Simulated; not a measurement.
# Nudged elastic band run: Si₁₆C

input.yaml

```yaml
crystal:
  lattice:
    - [0.0, 5.43, 5.43]
    - [5.43, 0.0, 5.43]
    - [5.43, 5.43, 0.0]
  atoms:
    - { symbol: Si, position: [-0.01849487, -0.00802168, 0.01534895] }
    - { symbol: Si, position: [0.1198209, 0.11784266, 0.12422241] }
    - { symbol: Si, position: [-0.01601114, 0.00760584, 0.49729849] }
    - { symbol: Si, position: [0.07990619, 0.12928728, 0.64691469] }
    - { symbol: Si, position: [-0.00968355, 0.49046706, 0.01710091] }
    - { symbol: Si, position: [0.12392233, 0.62400647, 0.12488736] }
    - { symbol: Si, position: [0.05894212, 0.55887149, 0.47262245] }
    - { symbol: Si, position: [0.14872906, 0.64880585, 0.65035791] }
    - { symbol: Si, position: [0.49319299, -0.00687629, 0.00764621] }
    - { symbol: Si, position: [0.60803343, 0.10789057, 0.15202077] }
    - { symbol: Si, position: [0.47608832, -0.0244667, 0.52658105] }
    - { symbol: Si, position: [0.61003439, 0.10988442, 0.63314085] }
    - { symbol: Si, position: [0.49186863, 0.48137368, 0.0154481] }
    - { symbol: Si, position: [0.61766884, 0.61975036, 0.12430441] }
    - { symbol: Si, position: [0.50747903, 0.48388544, 0.49736347] }
    - { symbol: Si, position: [0.62901337, 0.58004306, 0.64693967] }
    - { symbol: C, position: [0.89654817, 0.3967989, 0.65681271] }
magnetization:
  spin_polarized: true
basis:
  ecutwfc: 420.0
kpoints:
  mp_grid: { grid: [2, 2, 2] }
hamiltonian:
  xc: pbe
  pseudopotentials: { kind: paw, paw: { folder: soft_1 } }
scf:
  occupations: { method: gaussian, width: 0.02 }
  lower_state_search: "off"
neb:
  images: 5
  f_tol: 0.05
  initial_path: linear
  max_iterations: 54
  spring: 1.0
  final_atoms:
    - { symbol: Si, position: [0.01415854, -0.02479, -0.00636344] }
    - { symbol: Si, position: [0.13804854, 0.06758203, 0.15084837] }
    - { symbol: Si, position: [-0.01610295, -0.00140916, 0.51681942] }
    - { symbol: Si, position: [0.12155436, 0.13106081, 0.61942409] }
    - { symbol: Si, position: [0.01543676, 0.43001658, 0.05788165] }
    - { symbol: Si, position: [0.17095281, 0.59932162, 0.09241638] }
    - { symbol: Si, position: [-0.00272118, 0.50418114, 0.46304724] }
    - { symbol: Si, position: [0.04970902, 0.63432296, 0.64811392] }
    - { symbol: Si, position: [0.49543173, 0.04029158, -0.01249494] }
    - { symbol: Si, position: [0.63965437, 0.13333424, 0.11919403] }
    - { symbol: Si, position: [0.49619312, 0.00900944, 0.49216829] }
    - { symbol: Si, position: [0.61008989, 0.14819386, 0.61376335] }
    - { symbol: Si, position: [0.57959937, 0.49927366, -0.04781584] }
    - { symbol: Si, position: [0.59281824, 0.67806312, 0.11446] }
    - { symbol: Si, position: [0.45659132, 0.52208503, 0.49744579] }
    - { symbol: Si, position: [0.62030062, 0.63657125, 0.59089349] }
    - { symbol: C, position: [0.83342798, 0.55042684, 0.90890443] }
  order_check: true
```

Command:

```bash
$ dft run input.yaml --threads 2 --pin off --max-ram 5120MiB --backend cpu --events-out ev --progress --plain --runs-dir out
```

Output, in part (warnings, iteration lines):

```
NEB end point (image 0): max|allowed force component| = 1.726e-2 eV/Å (the criterion of neb.relax_end_points is 1.000e-2)
NEB end point (image 6): max|allowed force component| = 1.918e-2 eV/Å (the criterion of neb.relax_end_points is 1.000e-2)
NEB iter   1: max|band force component| = 2.550e0 eV/Å  barrier→ = 2.0316 eV  barrier← = 1.9079 eV  Δτ_max = 0.1544 Å  (64 SCF iters)
NEB iter   2: max|band force component| = 1.453e0 eV/Å  barrier→ = 1.2984 eV  barrier← = 1.1747 eV  Δτ_max = 0.2000 Å  (40 SCF iters)
NEB iter   3: max|band force component| = 1.205e0 eV/Å  barrier→ = 1.0467 eV  barrier← = 0.9230 eV  Δτ_max = 0.2000 Å  (42 SCF iters)
NEB iter   4: max|band force component| = 1.130e0 eV/Å  barrier→ = 0.9614 eV  barrier← = 0.8377 eV  Δτ_max = 0.2000 Å  (38 SCF iters)
NEB iter   5: max|band force component| = 1.388e0 eV/Å  barrier→ = 0.7780 eV  barrier← = 0.6543 eV  Δτ_max = 0.1014 Å  (40 SCF iters)
NEB iter   6: max|band force component| = 1.304e0 eV/Å  barrier→ = 0.6216 eV  barrier← = 0.4979 eV  Δτ_max = 0.1019 Å  (36 SCF iters)
NEB iter   7: max|band force component| = 5.821e-1 eV/Å  barrier→ = 0.5710 eV  barrier← = 0.4474 eV  Δτ_max = 0.2000 Å  (36 SCF iters)
NEB iter   8: max|band force component| = 1.328e0 eV/Å  barrier→ = 0.6313 eV  barrier← = 0.5076 eV  Δτ_max = 0.0998 Å  (38 SCF iters)
[... lines left out ...]
NEB iter  54: max|band force component| = 2.082e0 eV/Å  barrier→ = 0.9323 eV  barrier← = 0.8086 eV  CI = image 1  Δτ_max = 0.2000 Å  (38 SCF iters)
Error: NEB band did not converge after 54 iterations: max|band force component| = 2.08e0 eV/Å (threshold 5.0e-2); raise `neb.max_iterations` in a new run, which can start from the last band evaluated (`neb.initial_path`, with `crystal.atoms` and `neb.final_atoms` set to its first and last images), …
```

The run ended unconverged. The band didn't meet its force threshold, so its energies are provisional: the largest band force was still 2.08 eV/Å, and over the last iterations the top moved between 0.31 and 0.93 eV. Neighbouring images lie up to 2.9 Å apart, so the band is torn or far too coarse. Inner images lie below an end point, which means an intermediate or an end that isn't the lowest structure nearby. Limits of this set-up: coarse k mesh, a small cell, in which the defect meets its images.

Final band (atoms are numbered from 1 in the order of the input):

```csv
image,path coordinate (Å),energy (eV),Si4–C17 (Å),Si7–C17 (Å),Si16–C17 (Å)
0,0.00,0.00,1.83,1.77,1.83
1,2.92,0.93,3.24,1.88,1.99
2,5.86,0.01,3.41,1.86,1.78
3,8.81,0.15,3.43,1.89,1.99
4,11.76,-0.06,3.80,1.98,3.59
5,14.23,0.09,3.39,1.83,3.19
6,16.49,0.12,3.91,3.15,3.22
```

Run time: 16 min on 2 threads of Arm Neoverse V2 (shared host), peak memory 1.4 GiB.
